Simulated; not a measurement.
Values are calculated unless marked as measured or tabulated.
Question: These are the eigenvalues of the occupied orbitals of an atom or ion with whole-number occupations (eV). Level of theory: Dirac Kohn-Sham, BLYP, spin-unpolarised, spherical densities, finite nucleus; Fermi nuclear charge, rms radius of each element as measured or else 0.836 A^(1/3) + 0.57 fm (a radial shooting solver on a logarithmic mesh with Libxc functionals).

| orbital | eigenvalue |
|---|---|
| 1s1/2 | -128395.1 |
| 2s1/2 | -24397.84 |
| 2p1/2 | -23593.26 |
| 2p3/2 | -18853.10 |
| 3s1/2 | -6262.475 |
| 3p1/2 | -5888.549 |
| 3p3/2 | -4784.230 |
| 3d3/2 | -4189.031 |
| 3d5/2 | -3970.491 |
| 4s1/2 | -1654.341 |
| 4p1/2 | -1482.202 |
| 4p3/2 | -1188.102 |
| 4d3/2 | -913.6604 |
| 4d5/2 | -860.3679 |
| 4f5/2 | -498.9643 |
| 4f7/2 | -484.5766 |
| 5s1/2 | -394.6598 |
| 5p1/2 | -325.3702 |
| 5p3/2 | -252.0808 |
| 5d3/2 | -150.1554 |
| 5d5/2 | -139.2189 |
| 6s1/2 | -79.1021 |
| 6p1/2 | -58.4795 |
| 6p3/2 | -46.3555 |
| 5f5/2 | -30.7205 |
| 5f7/2 | -29.3097 |

Which element is it, and in what charge state? The configuration may be excited. Open shells, if any, fill j = l - 1/2 first.

Answer: Z = 96, curium, charge +3: Cm3+ in [Rn] 5f7. The list shows which subshells hold electrons but not how many an open one holds; the 1s level, -4718.4 hartree, gives Z - s = 97.1 by -(Z - s)^2/2, which with screening and relativity narrows Z to a few neighbours, and the depths of the outer levels then fix element, charge and occupations together.

Timing: the run behind this took 0.16 s on one thread (processor not recorded).
